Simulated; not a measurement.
`S[CH]([GaH2])[SeH]` + H₂ → `S[CH2][GaH2]` + H₂Se  (hydrogenolysis of a C–Se bond)

Gas-phase electronic energies from the program, PBE0-D4/def2-TZVP geometries. CCSD(T)/CBS is the MP2 limit (def2-TZVPP, def2-QZVPP) plus CCSD(T) − MP2 in def2-TZVPP, frozen cores. This one scheme is used for every species. DFT in def2-TZVPP. For Ga, Se outer-core shells are correlated without core-valence functions, which leaves a few kJ/mol of doubt a bond. Scalar relativity is left out up to krypton. One conformer a species, not always the lowest. Close contacts that the SMILES don't draw, and that count in the energies: Ga···S 2.61 Å in `S[CH]([GaH2])[SeH]`; Ga···S 2.62 Å in `S[CH2][GaH2]`.

Problem. Is it downhill or uphill in electronic energy at CCSD(T)/CBS, and by how much? (Best estimate.)

Solution. The program gave: Downhill: ΔE = -56.5 kJ/mol.

Problem. What do these levels give: revPBE-D4, BLYP-D4, CAM-B3LYP-D4, RPA@PBE/def2-TZVPP, HF/def2-QZVPP, MP2/def2-QZVPP? (Best estimate.)

Solution. Computed: revPBE-D4 -46.6, BLYP-D4 -50.9, CAM-B3LYP-D4 -68.3, RPA@PBE/def2-TZVPP -58.7, HF/def2-QZVPP -93.3, MP2/def2-QZVPP -46.6 kJ/mol.

Largest T1 diagnostic among the species: 0.013.

In def2-TZVPP, CCSD(T) changes the Hartree–Fock value by +33.7 kJ/mol (the triples alone add +7.8 kJ/mol) and MP2 changes it by +44.9 kJ/mol. From BLYP to BHLYP (50 % exact exchange), in def2-TZVPP and without D4, ΔE moves by −10.9 kJ/mol. Leaving LDA and LC-ωPBE aside and taking each functional with its dispersion term where it has one, the values spread over 21.7 kJ/mol, from CAM-B3LYP-D4 to revPBE-D4. LDA lies +4.1 kJ/mol from PBE without D4.

Wall times of runs on species here (2 to 9 atoms): BLYP-D4/def2-TZVPP single point (4 runs), 0.1 to 2.6 s each on 2 to 4 threads; CAM-B3LYP-D4/def2-TZVPP single point (4 runs), 0.1 to 5.5 s each on 2 to 4 threads; CCSD(T)/def2-QZVPP single point (2 runs), 0.15 to 7.5 s each on 2 threads; PBE0-D4/def2-TZVP vibrational analysis (4 runs), 0.15 s to 3.4 min each on 2 to 4 threads. They ran on various AMD EPYC and Arm Neoverse processors (where recorded). Some hosts were shared, so the times are rough. The program was a development build.
